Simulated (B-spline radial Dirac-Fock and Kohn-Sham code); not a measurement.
## At⁷³⁺: scattering cross sections and density moments

System: At⁷³⁺, [Ne] 3s2.

These are calculated numbers from a radial B-spline solver; the model is Dirac-Fock densities.

| Property | Result |
| --- | --- |
| Sum of ⟨r⟩ | 0.8038 bohr |
| Sum of ⟨r²⟩ | 0.08746 bohr² |
| Sum of ⟨1/r⟩ | 428.35 per bohr |
| Langevin diamagnetic susceptibility | -0.0693 × 10⁻⁶ cm³/mol |
| Lamb shielding (α²/3)Σ⟨1/r⟩ | 7603 ppm |

Coherent scattering is the Thomson cross section weighted by f₀², without anomalous dispersion; incoherent scattering is Klein-Nishina weighted by S. The Lamb formula is the non-relativistic shielding expression. Electron correlation is left out. A dash stands where the photon energy is too low for the impulse approximation behind that column.

```
hν (keV)  coherent (b)  incoherent (b)  incoherent per electron (b)
       1         95.76               –                            –
       2         95.66               –                            –
       5         94.97               –                            –
      10         92.58               –                            –
      30         73.65               –                            –
     100         26.28           2.909                        0.242
     200         9.459           3.442                        0.287
    1000        0.5578           2.407                        0.201
```

Incoherent scattering overtakes coherent scattering between 200 and 1000 keV.
